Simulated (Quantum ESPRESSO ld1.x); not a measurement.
Results of a calculation; reference values are marked as such.
Neutral francium, 87 electrons, occupied as [Rn] 7s1 (the NIST ground configuration). Level of theory: scalar-relativistic Kohn-Sham, LDA (Slater exchange, VWN5 correlation), spin-polarised, spherical densities, point nucleus; open shells are filled with parallel spins first (ld1.x of Quantum ESPRESSO 7.5).

X-ray form factor f0, the Fourier transform of the density (f0(0) = 87):

| sin(theta)/lambda (1/angstrom) | f0 (electrons) |
|---|---|
| 0.05 | 85.362 |
| 0.1 | 81.714 |
| 0.15 | 77.429 |
| 0.2 | 73.036 |
| 0.25 | 68.848 |
| 0.3 | 64.999 |
| 0.4 | 58.234 |
| 0.5 | 52.383 |
| 0.6 | 47.268 |
| 0.8 | 39.041 |
| 1 | 32.836 |
| 1.25 | 26.762 |
| 1.5 | 22.062 |
| 2 | 16.292 |

Run time: the calculation behind this took 1.1 s of wall time on one thread (processor not recorded).
